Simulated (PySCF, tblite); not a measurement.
Compound: C6H5ClOS.
Cartesian coordinates in Å at the GFN2-xTB level; atoms count from 1:
```xyz
14
C6H5ClOS angstrom
C     -2.088    0.301    0.871
C     -0.876   -0.123    0.111
C     -0.863   -1.084   -0.864
S      0.679   -1.341   -1.551
C      1.363   -0.128   -0.507
C      2.766    0.145   -0.615
O      3.557   -0.330   -1.367
Cl     3.308    1.361    0.571
C      0.405    0.423    0.312
H     -2.957   -0.271    0.559
H     -2.285    1.359    0.704
H     -1.932    0.154    1.938
H     -1.698   -1.660   -1.215
H      0.621    1.193    1.030
```

Level of theory: CAM-B3LYP/def2-SVPD in PySCF (dipole) on a GFN2-xTB geometry, gas phase.

Masses are those of the commonest isotopes; rigid-rotor values at the optimised geometry. The values belong to one conformer with, in the numbering `[CH3:1][c:2]1[cH:3][s:4][c:5]([C:6](=[O:7])[Cl:8])[cH:9]1`, S4–C5–C6–O7 2°.

(1) What are A, B and C (cm⁻¹)?

(2) Classify the top.

(3) Is it planar, by Δ = Ic − Ia − Ib?

(4) Give the other two planar moments, Paa and Pbb, and the rms extents of the mass along the axes.

(5) Where do the levels up to J = 3 lie, in K?

(6) Which types of transition are allowed, and where do some lines up to J = 4 fall?

Results:

(1) Ia = 244.90, Ib = 608.03, Ic = 849.64 u·Å²; 505379 MHz·u·Å²/I gives 2064, 831.2 and 594.8 MHz, that is A = 0.06883, B = 0.02773, C = 0.01984 cm⁻¹.

(2) An asymmetric top: κ = (2 × 831.2 − 2064 − 594.8)/(2064 − 594.8) = -0.68.

(3) Not planar: Δ = Ic − Ia − Ib = -3.29 u·Å². For a rigid frame Δ = −2 Σ m c², so Σ m c² = 1.64 u·Å² lies off the ab plane: 1.57 from hydrogen and 0.08 from heavier atoms. The atom farthest from that plane is 0.92 Å away.

(4) Paa = Σ m a² = (Ib + Ic − Ia)/2 = 606.38 and Pbb = Σ m b² = (Ia + Ic − Ib)/2 = 243.26 u·Å². With the mass M = 159.97 u, the rms extents √(P/M) along a, b and c are 1.95, 1.23, 0.10 Å.

(5) Above 0(0,0), as E/k:
J = 1: 1(0,1) 0.068, 1(1,1) 0.128, 1(1,0) 0.139
J = 2: 2(0,2) 0.204, 2(1,2) 0.253, 2(1,1) 0.287, 2(2,1) 0.465, 2(2,0) 0.466
J = 3: 3(0,3) 0.403, 3(1,3) 0.441, 3(1,2) 0.508, 3(2,2) 0.670, 3(2,1) 0.677, 3(3,1) 0.995, 3(3,0) 0.995

(6) The dipole components are |μa| = 4.61 D, |μb| = 1.72 D, |μc| = 0.02 D. The squared components, which scale the intensities, stand as 1.00 : 0.14 : 0.00 (a : b : c). Some lines, for components of 0.1 D or more:

```json
{"type": "a", "branch": "Q", "J(Ka,Kc)": "2(1,1) ← 2(1,2)", "MHz": "709", "lower level (cm⁻¹)": "0.176"}
{"type": "a", "branch": "Q", "J(Ka,Kc)": "3(1,2) ← 3(1,3)", "MHz": "1416", "lower level (cm⁻¹)": "0.306"}
{"type": "a", "branch": "R", "J(Ka,Kc)": "1(0,1) ← 0(0,0)", "MHz": "1426", "lower level (cm⁻¹)": "0.000"}
{"type": "b", "branch": "R", "J(Ka,Kc)": "2(0,2) ← 1(1,1)", "MHz": "1589", "lower level (cm⁻¹)": "0.089"}
{"type": "a", "branch": "Q", "J(Ka,Kc)": "4(1,3) ← 4(1,4)", "MHz": "2346", "lower level (cm⁻¹)": "0.479"}
{"type": "a", "branch": "R", "J(Ka,Kc)": "2(1,2) ← 1(1,1)", "MHz": "2616", "lower level (cm⁻¹)": "0.089"}
{"type": "a", "branch": "R", "J(Ka,Kc)": "2(0,2) ← 1(0,1)", "MHz": "2821", "lower level (cm⁻¹)": "0.048"}
{"type": "b", "branch": "R", "J(Ka,Kc)": "3(0,3) ← 2(1,2)", "MHz": "3131", "lower level (cm⁻¹)": "0.176"}
{"type": "b", "branch": "Q", "J(Ka,Kc)": "3(2,1) ← 3(1,2)", "MHz": "3514", "lower level (cm⁻¹)": "0.353"}
{"type": "a", "branch": "R", "J(Ka,Kc)": "3(0,3) ← 2(0,2)", "MHz": "4158", "lower level (cm⁻¹)": "0.142"}
{"type": "a", "branch": "R", "J(Ka,Kc)": "3(2,2) ← 2(2,1)", "MHz": "4278", "lower level (cm⁻¹)": "0.323"}
{"type": "a", "branch": "R", "J(Ka,Kc)": "3(2,1) ← 2(2,0)", "MHz": "4398", "lower level (cm⁻¹)": "0.324"}
{"type": "b", "branch": "Q", "J(Ka,Kc)": "2(2,1) ← 2(1,2)", "MHz": "4406", "lower level (cm⁻¹)": "0.176"}
{"type": "b", "branch": "R", "J(Ka,Kc)": "4(0,4) ← 3(1,3)", "MHz": "4648", "lower level (cm⁻¹)": "0.306"}
{"type": "a", "branch": "R", "J(Ka,Kc)": "4(1,4) ← 3(1,3)", "MHz": "5176", "lower level (cm⁻¹)": "0.306"}
{"type": "a", "branch": "R", "J(Ka,Kc)": "4(0,4) ← 3(0,3)", "MHz": "5423", "lower level (cm⁻¹)": "0.280"}
{"type": "a", "branch": "R", "J(Ka,Kc)": "4(3,2) ← 3(3,1)", "MHz": "5759", "lower level (cm⁻¹)": "0.691"}
{"type": "a", "branch": "R", "J(Ka,Kc)": "4(1,3) ← 3(1,2)", "MHz": "6107", "lower level (cm⁻¹)": "0.353"}
{"type": "b", "branch": "Q", "J(Ka,Kc)": "4(3,1) ← 4(2,2)", "MHz": "6436", "lower level (cm⁻¹)": "0.669"}
{"type": "b", "branch": "Q", "J(Ka,Kc)": "3(3,0) ← 3(2,1)", "MHz": "6623", "lower level (cm⁻¹)": "0.471"}
{"type": "b", "branch": "R", "J(Ka,Kc)": "2(2,1) ← 1(1,0)", "MHz": "6786", "lower level (cm⁻¹)": "0.097"}
{"type": "b", "branch": "R", "J(Ka,Kc)": "4(2,3) ← 3(1,2)", "MHz": "9043", "lower level (cm⁻¹)": "0.353"}
{"type": "b", "branch": "Q", "J(Ka,Kc)": "4(4,1) ← 4(3,2)", "MHz": "9405", "lower level (cm⁻¹)": "0.884"}
{"type": "b", "branch": "R", "J(Ka,Kc)": "3(3,0) ← 2(2,1)", "MHz": "11052", "lower level (cm⁻¹)": "0.323"}
{"type": "b", "branch": "R", "J(Ka,Kc)": "4(3,1) ← 3(2,2)", "MHz": "12547", "lower level (cm⁻¹)": "0.466"}
```

Its GFN2-xTB frequencies are all real (lowest 51 cm⁻¹). Zero-point vibration and centrifugal distortion are left out. A rigid rotor knows nothing of internal rotation, which can split or shift real lines. Quadrupole hyperfine structure (35Cl) is left out.

Time and hardware: one of the runs behind this, the TDDFT CAM-B3LYP/def2-SVPD run (14 atoms in its input), took 2.9 min of wall time on one thread (processor not recorded).
